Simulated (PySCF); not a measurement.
A mixed set of molecules.

All values: CAM-B3LYP/def2-SVPD (PySCF) at PBE0-D3(BJ)/def2-SVP geometries, gas phase, one conformer each. Core orbitals are frozen in the response; Δα² is half the sum of the squared differences of the principal polarisabilities.

**Question.** Rank by HOMO–LUMO gap, highest first.
A. `C[PH](C)=S`
B. `C1C=C(OC)C=C1C#CC`
C. `CN[SiH2]C[SiH2]O[SiH3]`
D. `ClC1(Cl)CC1`
E. `C=C(C(F)(F)F)S(C)(=O)=O`
F. `CCC(=O)c1ccccc1`

**Answer.** D (10.42 eV), E (9.49 eV), C (9.13 eV), A (8.70 eV), F (8.17 eV), B (7.09 eV).

**Question.** Rank by vertical ionisation energy (ΔSCF), lowest first.
A. `CC#CC1=CC(OC)=CC1`
B. `C=C(C(F)(F)F)S(C)(=O)=O`
C. `ClC1(Cl)CC1`

**Answer.** A (7.51 eV), C (10.29 eV), B (11.08 eV).

**Question.** Rank by dipole moment, lowest first.
A. `[CH3:1][C:2]#[C:3][C:4]1=[CH:5][C:6]([O:7][CH3:8])=[CH:9][CH2:10]1` with C5–C6–O7–C8 180°
B. `C[PH](C)=S`
C. `[CH3:1][CH2:2][C:3](=[O:4])[c:5]1[cH:6][cH:7][cH:8][cH:9][cH:10]1` with C1–C2–C3–O4 -1°, C2–C3–C5–C6 1°
D. `[CH3:1][NH:2][SiH2:3][CH2:4][SiH2:5][O:6][SiH3:7]` with C1–N2–Si3–C4 -67°, N2–Si3–C4–Si5 -39°, Si3–C4–Si5–O6 -168°, C4–Si5–O6–Si7 94°
E. `[CH2:1]=[C:2]([C:3]([F:4])([F:5])[F:6])[S:7]([CH3:8])(=[O:9])=[O:10]` with C1–C2–S7–C8 113°
F. 1,1-dichlorocyclopropane (`ClC1(CC1)Cl`)

**Answer.** A (0.98 D), D (1.26 D), F (2.25 D), C (3.04 D), E (4.07 D), B (4.84 D).

All values together:

```
                 SMILES     formula  μ (D)  HOMO (eV)  LUMO (eV)  α (Å³)  Δα (Å³)  electrons  α per electron (Å³)  ΔSCF removal energy (eV)
        CCC(=O)c1ccccc1      C9H10O   3.04      -8.77      -0.60   15.92     9.89         72                0.221                         –
             C[PH](C)=S      C2H7PS   4.84      -7.77       0.93   10.91     3.12         50                0.218                         –
C=C(C(F)(F)F)S(C)(=O)=O   C4H5F3O2S   4.07     -10.30      -0.81   11.32     2.69         88                0.129                     11.08
            ClC1(Cl)CC1     C3H4Cl2   2.25      -9.39       1.03    9.16     1.75         56                0.164                     10.29
 CN[SiH2]C[SiH2]O[SiH3]  C2H13NOSi3   1.26      -8.22       0.91   16.98     4.15         82                0.207                         –
      CC#CC1=CC(OC)=CC1      C9H10O   0.98      -6.96       0.13   17.58    15.02         72                0.244                      7.51
```

Conformers: `[CH3:1][CH2:2][C:3](=[O:4])[c:5]1[cH:6][cH:7][cH:8][cH:9][cH:10]1` with C1–C2–C3–O4 -1°, C2–C3–C5–C6 1°; `[CH2:1]=[C:2]([C:3]([F:4])([F:5])[F:6])[S:7]([CH3:8])(=[O:9])=[O:10]` with C1–C2–S7–C8 113°; `[CH3:1][NH:2][SiH2:3][CH2:4][SiH2:5][O:6][SiH3:7]` with C1–N2–Si3–C4 -67°, N2–Si3–C4–Si5 -39°, Si3–C4–Si5–O6 -168°, C4–Si5–O6–Si7 94°; `[CH3:1][C:2]#[C:3][C:4]1=[CH:5][C:6]([O:7][CH3:8])=[CH:9][CH2:10]1` with C5–C6–O7–C8 180°.

A dash marks a removal energy that wasn't run or isn't settled.

**Question.** How closely does the mean polarisability follow the number of electrons in this set?

**Answer.** The correlation coefficient is 0.49; α per electron runs from 0.129 to 0.244 Å³.

Run times: 6 timed runs behind this (TDDFT CAM-B3LYP/def2-SVPD; inputs of 9 to 20 atoms) took 16 s to 11 min of wall time each (median 3.4 min), on one thread of Arm Neoverse V1 (where recorded). Some hosts were shared with other jobs, which can slow a run.
